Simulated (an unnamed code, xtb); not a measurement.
PBE against CCSD(T) for PbH3, multiplicity 2. Each level is taken at its own relaxed geometries (xtb for GFN1-xTB; the unnamed code for the rest; where no basis is named, def2-TZVP with def2 ECPs; correlated levels with the program's default frozen cores; DFT functionals carry a dispersion term only where D3 is named).

The structure compared is the lowest at CCSD(T) among those that both levels reach and that pass the checks made (modes over 15 cm⁻¹, clear bonding, no singlet with degenerate open orbitals and, where defined, T1 under 0.022 for singlets or 0.03 for open shells and <S²> within 0.1 of the pure value). Its geometry at CCSD(T):

```xyz
4

Pb    -0.1048     0.3388     0.0000
H     -0.7762    -0.4414     1.4444
H     -0.7762    -0.4414    -1.4444
H      1.6573     0.1370     0.0000
```
Charge 0, spin multiplicity 2.

```tsv
quantity	GFN1-xTB	HF	PBE	r2SCAN	MP2	CCSD(T)
D3h saddle (trigonal planar; mode on H atoms) above the C3v minimum (kcal/mol)	-	10.6	(withheld)	9.6	8.0	9.0
mean Pb–H bond (Å)	1.790	1.765	(withheld)	1.785	1.752	1.774
highest mode (cm⁻¹)	1694	1874	(withheld)	1746	1893	1800
harmonic zero-point energy (kcal/mol)	10.22	10.90	(withheld)	10.02	10.74	10.30
```

Problem. Estimate the withheld PBE values from the levels shown.

Solution. 
- D3h saddle (trigonal planar; mode on H atoms) above the C3v minimum (kcal/mol), PBE: 10.5
- mean Pb–H bond (Å), PBE: 1.805
- highest mode (cm⁻¹), PBE: 1675
- harmonic zero-point energy (kcal/mol), PBE: 9.61

PBE − CCSD(T): D3h saddle (trigonal planar; mode on H atoms) above the C3v minimum (kcal/mol) +1.5; mean Pb–H bond (Å) +0.031; highest mode (cm⁻¹) -125; harmonic zero-point energy (kcal/mol) -0.69.

A dash: that level gave no like point that passes the checks.

Energy differences are electronic, without zero-point terms. The ab initio and DFT runs are unrestricted. Only some starts were tried; other isomers or loose complexes may lie lower. Modes are matched by rank, not by symmetry. 

CCSD(T) is a level with limits of its own, so these are differences from it and not errors. Differences are taken before rounding.
Like structures have the same bonds, angles within 12° and torsions within 30°; open shells and d-metal species must also agree within 0.045 Å and 12 % in the top mode, and such a diatomic may not be both longer by over 0.015 Å and stiffer by over 3 % at one level, to screen out the grossest mismatches of electronic state.
Spin–orbit coupling is left out, which matters for heavy atoms.
GFN1-xTB: This xTB method has no spin polarisation; the multiplicity only sets the occupations.
CCSD(T): Frozen orbitals beyond the core potentials: 4.
Bonds are judged by distance (1.2 times the sum of covalent radii, 1.32 for bridging hydrogen, 1.5 where pieces are held stiffly; atoms across a flat four-ring of two O, N, S or halogen bridges, and doubly bridged s-block atoms, are not joined).
